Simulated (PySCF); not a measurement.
**Mt⁶⁶⁺: ionisation energy**

Mt⁶⁶⁺ [Kr] 4d7 [4d3/2^4 4d5/2^3, M_J = 9/2] → Mt⁶⁷⁺ [Kr] 4d6 [4d3/2^4 4d5/2^2, M_J = 4], as a difference of total energies. Computed with PySCF 2.14 in an even-tempered Gaussian basis (15 s from 13 bohr⁻², ratio 2.8; 14 p from 17 bohr⁻², ratio 2.8; 9 d from 17 bohr⁻², ratio 2.8; 3 f from 66 bohr⁻², ratio 3), with the two-component X2C-1e Hamiltonian. Correlated levels: [Ar] 3d10 frozen; the 86 highest virtual spinors dropped. "Screened" scales the spin-orbit matrix elements by Boettger's factors to mimic the two-electron term; Breit and QED terms are absent.

```csv
method,ionisation energy (eV)
GHF (spin-free),4791.0
GMP2 (spin-free),4791.3
GHF (screened spin-orbit),4738.4
GMP2 (screened spin-orbit),4738.2
```

Breit and QED terms and the two-electron picture change are absent.

The spin-free rows relax to the high-spin LS determinant and lack the spin-orbit shift.

The labels give the starting determinants; with spin-orbit coupling the two ends relaxed to ⟨J²⟩ = 24.75, ⟨L²⟩ = 17.17, ⟨S²⟩ = 2.82 and ⟨J²⟩ = 20.00, ⟨L²⟩ = 14.45, ⟨S²⟩ = 3.05.

For comparison: 4740 ± 40 eV (theoretical estimate listed by NIST; NIST Atomic Spectra Database, ionization energies).
